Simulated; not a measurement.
Results of a calculation; reference values are marked as such.
Pa V, configuration [Rn] 7d1 (not the ground configuration). Level of theory: scalar-relativistic Kohn-Sham, PBEsol, spin-unpolarised, spherical densities, finite nucleus; Fermi nuclear charge, rms radius 5.6995 fm (a radial shooting solver on a logarithmic mesh with Libxc functionals).

Normalised radial functions P(r) = r R(r), r in bohr:

r              5s       5p       5d
0.001701   0.1953   0.0118   0.0001
0.001997   0.2125   0.0152   0.0002
0.002343   0.2297   0.0196   0.0002
0.00275    0.2463   0.0253   0.0004
0.003253   0.2621   0.0328   0.0006
0.003817   0.2745   0.0420   0.0008
0.004479   0.2830   0.0537   0.0013
0.005256   0.2859   0.0682   0.0019
0.006168   0.2814   0.0862   0.0030
0.007239   0.2673   0.1083   0.0045
0.008495   0.2413   0.1350   0.0067
0.01005    0.1988   0.1682   0.0103
0.01179    0.1421   0.2048   0.0154
0.01384    0.0691   0.2455   0.0228
0.01624   -0.0192   0.2887   0.0335
0.01906   -0.1190   0.3313   0.0487
0.02236   -0.2231   0.3686   0.0698
0.02624   -0.3204   0.3939   0.0985
0.03104   -0.3982   0.3981   0.1384
0.03643   -0.4303   0.3706   0.1870
0.04275   -0.4027   0.3029   0.2457
0.05017   -0.3024   0.1893   0.3120
0.05888   -0.1284   0.0314   0.3802
0.06909    0.1011  -0.1570   0.4399
0.08108    0.3442  -0.3475   0.4758
0.09591    0.5445  -0.5022   0.4673
0.1126     0.6083  -0.5536   0.3956
0.1321     0.4927  -0.4687   0.2497
0.155      0.1921  -0.2350   0.0337
0.1819    -0.2277   0.1108  -0.2254
0.2135    -0.6321   0.4779  -0.4754
0.2505    -0.8567   0.7401  -0.6473
0.2963    -0.7623   0.7741  -0.6710
0.3477    -0.3400   0.5206  -0.5051
0.4081     0.2904   0.0333  -0.1677
0.4789     0.9246  -0.5516   0.2756
0.562      1.3589  -1.0584   0.7220
0.6595     1.4802  -1.3434   1.0639
0.7739     1.3062  -1.3519   1.2255
0.9155     0.9405  -1.1187   1.1834
1.074      0.5736  -0.7880   0.9878
1.261      0.2917  -0.4714   0.7211
1.479      0.1223  -0.2378   0.4601
1.736      0.0414  -0.0997   0.2545
2.037      0.0110  -0.0340   0.1201
2.391      0.0022  -0.0091   0.0473
2.828      0.0003  -0.0017   0.0142
3.319      0.0000  -0.0003   0.0036
3.895      0.0000  0.0000   0.0007
4.571      0.0000  0.0000   0.0001
5.364      0.0000  0.0000   0.0000
6.294      0.0000  0.0000   0.0000
7.387      0.0000  0.0000   0.0000
8.738      0.0000  0.0000   0.0000
10.25      0.0000  0.0000   0.0000
12.03      0.0000  0.0000   0.0000
14.12      0.0000   0.0000   0.0000

5s: eigenvalue -343.10 eV, 4 radial nodes at r = 0.0157, 0.0646, 0.167, 0.380 bohr, <r> = 0.681 bohr, 90 % of the charge inside 0.961 bohr. 5p: eigenvalue -245.44 eV, 3 radial nodes at r = 0.0606, 0.173, 0.412 bohr, <r> = 0.765 bohr, 90 % of the charge inside 1.09 bohr. 5d: eigenvalue -140.94 eV, 2 radial nodes at r = 0.158, 0.435 bohr, <r> = 0.898 bohr, 90 % of the charge inside 1.30 bohr.

The run behind this took 0.18 s of wall time on one thread (processor not recorded).
